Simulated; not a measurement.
Reactions of `C=C(S)[SiH2]Cl`.

Calculated with an electronic-structure code (gas phase, PBE0-D4/def2-TZVP geometries, no zero-point term in ΔE). CCSD(T)/CBS adds triple-zeta CCSD(T) − MP2 to the extrapolated MP2 energy (def2 sets, frozen cores). This one scheme is used for every species. def2 core potentials past Kr. For Sn outer-core shells are correlated without core-valence functions, which leaves a few kJ/mol of doubt a bond. One conformer a species, not always the lowest.

(1) Order these by ΔE at CCSD(T)/CBS, lowest first. (Estimate.)
A. `C=C(S)[SiH2]Cl` + `[OH][SnH]([OH])[OH]` → `C=C([SiH3])S` + `[OH][Sn]([OH])([OH])[Cl]`
B. `C=C(S)[SiH2]Cl` + `CO[SiH2]N` → `CO[SiH2]N[SiH2]Cl` + `C=CS`
C. `C=C(S)[SiH2]Cl` → `C=C(Cl)S[SiH3]`
D. `C=C(S)[SiH2]Cl` + `CCS[SiH3]` → `CCS[SiH2]Cl` + `C=C([SiH3])S`
E. `C=C(S)[SiH2]Cl` + `O[SiH2]O` → `O[SiH2]O[SiH2]Cl` + `C=CS`
F. `C=C(S)[SiH2]Cl` + H₂ → `C=C([SiH3])S` + HCl
G. `C=C(S)[SiH2]Cl` + `O[SiH](O)F` → `O[SiH](F)[SiH2]Cl` + `C=C(O)S`
H. `C=C(S)[SiH2]Cl` + `C[SiH2]CF` → `C[SiH2]C[SiH2]Cl` + `C=C(F)S`

Largest T1 diagnostic: 0.014, for `[OH][SnH]([OH])[OH]`.

Results:

(1) E (-1.18 eV), B (-0.69 eV), H (-0.41 eV), D (-0.05 eV), A (+0.11 eV), F (+0.82 eV), C (+1.10 eV), G (+2.12 eV).

Wall times of runs on species here: PBE0-D4/def2-TZVP vibrational analysis (14 runs), 0.15 s to 6.6 min each. They ran on 2 to 4 threads of various Arm Neoverse and Intel Xeon processors (where recorded). Some shared hosts; development build.
